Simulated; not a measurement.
Results of a calculation; reference values are marked as such.
All-electron atom: K III in [Ne] 3s2 3p5 (the NIST ground configuration).

Level of theory: scalar-relativistic Kohn-Sham, HCTH/407, spin-polarised, spherical densities, finite nucleus; open shells are filled with parallel spins first; Fermi nuclear charge, rms radius 3.4349 fm (a radial shooting solver on a logarithmic mesh with Libxc functionals).

Energy parts (eV):
part                      energy
total                 -16356.004
kinetic                16449.528
electron-nucleus      -38551.949
Hartree                 6646.909
exchange-correlation    -900.491

Orbitals (lengths in bohr, moments of r in powers of bohr; <r^-3> diverges for s and p1/2):
orbital  occ.  eigenvalue (eV)  <r^-3>
1s up       1        -3544.465       -
1s down     1        -3544.179       -
2s up       1        -378.5281       -
2s down     1        -378.3488       -
2p up       3        -305.7992   155.7
2p down     3        -305.4659   155.6
3s up       1         -57.6069       -
3s down     1         -56.0092       -
3p up       3         -40.3887   16.14
3p down     2         -38.9193   15.83

The highest occupied level is 3p down at -38.919 eV. Spin moment in Bohr magnetons: 1. The density falls to 0.001 e/bohr^3 at r = 3.08 bohr. The spin density at the nucleus is 0.0603 e/bohr^3 (1s -0.3051, 2s 0.1147, 3s 0.2507). Summed over all electrons, <r^2> = 15.39 bohr^2, which gives a Langevin (diamagnetic) susceptibility term of -12.2 x 10^-6 cm^3/mol.

Empty levels of this run are not shown, since the potential may be unsettled where no density lies.

Time and hardware: the calculation behind this took 0.3 s on one thread (processor not recorded).
